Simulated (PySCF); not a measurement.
One of the candidates below gave these computed data.

All candidates are C6H13FOSi2.

| technique | computed result |
| --- | --- |
| 1H NMR | chemical shifts (computed TMS as zero) by class: 6.59 (1 H), 6.07 (1 H), 5.59 (1 H), 5.47 (1 H), 5.36 (1 H), 4.79 (3 H), 4.27 (3 H), 4.27 (1 H), 3.84 (1 H) ppm [GIAO PBE0/pcSseg-1] |
| 13C NMR | chemical shifts (computed TMS as zero) by class: 165.4 (1 C), 147.5 (1 C), 124.4 (1 C), 123.0 (1 C), 102.2 (1 C), 65.7 (1 C) ppm [GIAO PBE0/pcSseg-1] |
| NMR, other nuclei | isotropic shieldings of nuclei other than C and H, by class: 313 (1 O), 380 (1 F), 388 (1 Si), 437 (1 Si) ppm [GIAO PBE0/pcSseg-1] |
| Dipole | 2.20 D [PBE0/pcSseg-1] |
| Rotational structure | rotational constants A, B, C: 0.882, 0.817, 0.453 GHz [GFN2-xTB] |

The electronic properties come from PySCF, for the isolated species, density fitting. Levels stand in brackets. Isolated species at its GFN2-xTB geometry (one conformer only). Each NMR value is the plain mean over a class of atoms that symmetry, rotation or inversion makes alike.

Question: Which candidate is it?
A. `C=C[Si@@H]1[C@@H](CF)C[Si@H]1OC`
B. `COC[SiH2]C1=CC[SiH2][C@@H]1F`
C. `CCO[C@@H](F)[Si@@H]1CC=C[SiH2]1`
D. `C=C[C@@H](F)/C(=C/[SiH3])CO[SiH3]`
E. `C#C[C@@H](F)C[C@H]([SiH3])CO[SiH3]`

Answer: D. It is `C=C[C@@H](F)/C(=C/[SiH3])CO[SiH3]`. Numbering: `[CH2:1]=[CH:2][C@@H:3]([F:4])/[C:5](=[CH:6]/[SiH3:7])[CH2:8][O:9][SiH3:10]`. Its formula, C6H13FOSi2, gives 2 degrees of unsaturation: 0 rings and 2 π bonds in the structure found. 6 carbons fall into 6 classes; from least to most shielded: fully substituted alkene carbon [C5] (165.4 ppm), alkene CH carbon [C2] (147.5 ppm), alkene CH carbon [C6] (124.4 ppm), terminal =CH2 carbon [C1] (123.0 ppm), sp3 C–F carbon [C3] (102.2 ppm), sp3 carbon bound to oxygen [C8] (65.7 ppm). Hydrogen classes from least to most shielded: 1 H on an alkene CH carbon, C6 (6.59 ppm), 1 H on an alkene CH carbon, C2 (6.07 ppm), 1 H on a terminal =CH2 carbon, C1 (5.59 ppm), 1 H on a terminal =CH2 carbon, C1 (5.47 ppm), 1 H on an sp3 C–F carbon, C3 (5.36 ppm), 3 H on an oxygen-bound silicon, Si10 (4.79 ppm), 3 H on an SiH3 silicon, Si7 (4.27 ppm), 1 H on an sp3 carbon bound to oxygen, C8 (4.27 ppm), 1 H on an sp3 carbon bound to oxygen, C8 (3.84 ppm). The other shieldings belong to: 313 ppm, silyl ether oxygen [O9]; 380 ppm, alkyl fluorine [F4]; 388 ppm, oxygen-bound silicon [Si10]; 437 ppm, SiH3 silicon [Si7]. The optimised geometry has point group C1 and is an asymmetric top.

The others, at the same levels:
- `COC[SiH2]C1=CC[SiH2][C@@H]1F` fails: its computed 13C shifts are 151.3 (1 C), 150.8 (1 C), 99.0 (1 C), 65.8 (1 C), 63.8 (1 C), 19.8 (1 C) ppm, 1H shifts are 6.10 (1 H), 5.91 (1 H), 4.70 (1 H), 4.53 (1 H), 4.35 (1 H), 4.34 (1 H), 3.53 (3 H), 3.53 (1 H), 3.36 (1 H), 1.95 (1 H), 1.74 (1 H) ppm and rotational constant A is 2.300 GHz (against 0.882 GHz).
- `CCO[C@@H](F)[Si@@H]1CC=C[SiH2]1` fails: its computed 13C shifts are 161.3 (1 C), 132.7 (1 C), 119.9 (1 C), 70.4 (1 C), 23.4 (1 C), 17.4 (1 C) ppm, 1H shifts are 7.20 (1 H), 6.32 (1 H), 5.69 (1 H), 4.47 (1 H), 4.36 (1 H), 4.22 (1 H), 4.21 (1 H), 3.37 (1 H), 2.08 (1 H), 2.06 (1 H), 1.34 (3 H) ppm and rotational constant A is 1.711 GHz (against 0.882 GHz).
- `C#C[C@@H](F)C[C@H]([SiH3])CO[SiH3]` fails: its computed 13C shifts are 86.4 (1 C), 84.1 (1 C), 84.1 (1 C), 72.2 (1 C), 45.8 (1 C), 26.9 (1 C) ppm, 1H shifts are 5.19 (1 H), 4.88 (3 H), 4.31 (1 H), 3.87 (3 H), 3.50 (1 H), 2.23 (1 H), 2.16 (1 H), 1.98 (1 H), 1.61 (1 H) ppm and rotational constant A is 1.388 GHz (against 0.882 GHz).
- `C=C[Si@@H]1[C@@H](CF)C[Si@H]1OC` fails: its computed 13C shifts are 142.9 (1 C), 140.9 (1 C), 90.9 (1 C), 53.3 (1 C), 26.0 (1 C), 18.6 (1 C) ppm, 1H shifts are 6.43 (1 H), 6.24 (1 H), 6.07 (1 H), 5.73 (1 H), 5.07 (1 H), 4.99 (1 H), 4.49 (1 H), 3.74 (3 H), 1.86 (1 H), 1.73 (1 H), 0.90 (1 H) ppm and rotational constant A is 1.180 GHz (against 0.882 GHz).

Each candidate is one conformer, not necessarily the lowest. The conformers computed, where there is a choice (atom-mapped SMILES and torsion angles):
- `[CH2:1]=[CH:2][C@@H:3]([F:4])/[C:5](=[CH:6]/[SiH3:7])[CH2:8][O:9][SiH3:10]`: C1–C2–C3–F4 135°, C2–C3–C5–C6 -110°, C3–C5–C8–O9 -93°, C5–C8–O9–Si10 177°
- `[CH:1]#[C:2][C@@H:3]([F:4])[CH2:5][C@H:6]([SiH3:7])[CH2:8][O:9][SiH3:10]`: C2–C3–C5–C6 180°, C3–C5–C6–Si7 -62°, C5–C6–C8–O9 82°, C6–C8–O9–Si10 -139°
- `[CH2:1]=[CH:2][Si@@H:3]1[C@@H:4]([CH2:5][F:6])[CH2:7][Si@H:8]1[O:9][CH3:10]`: C1–C2–Si3–C4 -138°, Si3–C4–C5–F6 -62°, C7–Si8–O9–C10 179°

The conformers of `COC[SiH2]C1=CC[SiH2][C@@H]1F` and `CCO[C@@H](F)[Si@@H]1CC=C[SiH2]1` aren't listed.

Timing: 5 timed runs behind this (PBE0/pcSseg-1 NMR shielding; inputs of 23 atoms) needed 2 to 2.5 min of wall time each (median 2.1 min), on one thread of Arm Neoverse N1. The hosts were shared with other jobs.
